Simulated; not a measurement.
Species: Pu LI. Configuration: [Kr] 4d8.

All-electron calculation, Dirac Kohn-Sham, LB94 model potential, spin-unpolarised, spherical densities, finite nucleus; open shells fill j = l - 1/2 first; Fermi nuclear charge, rms radius 5.8948 fm. Program: a radial shooting solver on a logarithmic mesh with Libxc functionals.

Energy parts (eV):
| part | energy |
|---|---|
| kinetic | 952868.61 |
| electron-nucleus | -1862380.30 |
| Hartree | 160313.39 |
(The LB94 potential has no energy functional, so no total or exchange-correlation energy is given.)

Orbitals (lengths in bohr, moments of r in powers of bohr; r(90%) holds 90 % of the orbital's charge):
orbital  occ.  eigenvalue (eV)  r(90%)
1s1/2       2        -124728.9  0.0245
2s1/2       2        -25530.67  0.0865
2p1/2       2        -24768.76  0.0747
2p3/2       4        -20476.67  0.0887
3s1/2       2        -8312.835   0.208
3p1/2       2        -7962.248   0.200
3p3/2       4        -6950.179   0.225
3d3/2       4        -6392.759   0.201
3d5/2       6        -6188.951   0.207
4s1/2       2        -3705.659   0.412
4p1/2       2        -3548.107   0.410
4p3/2       4        -3228.883   0.448
4d3/2       4        -2981.737   0.440
4d5/2       4        -2917.851   0.450

The highest occupied level is 4d5/2 at -2917.9 eV. The electron density at the nucleus is 7.247e+06 e/bohr^3. For comparison, the ionisation energy in NIST's Atomic Spectra Database is 2918 eV (theoretical). In exact Kohn-Sham theory the highest level is minus the ionisation energy; the functional's error, spin-orbit coupling or QED terms that a run lacks, the filling of open shells and the uncertainty of a tabulated value can all part the two. Summed over all electrons, <r^2> = 2.097 bohr^2, which gives a Langevin (diamagnetic) susceptibility term of -1.66 x 10^-6 cm^3/mol. The density falls to 0.001 e/bohr^3 at r = 0.87 bohr.

Beside tabulated values, note that spin-unpolarised runs miss the spin-polarisation part of the exchange energy of open shells.

The run behind this needed 0.11 s of wall time on one thread (processor not recorded).
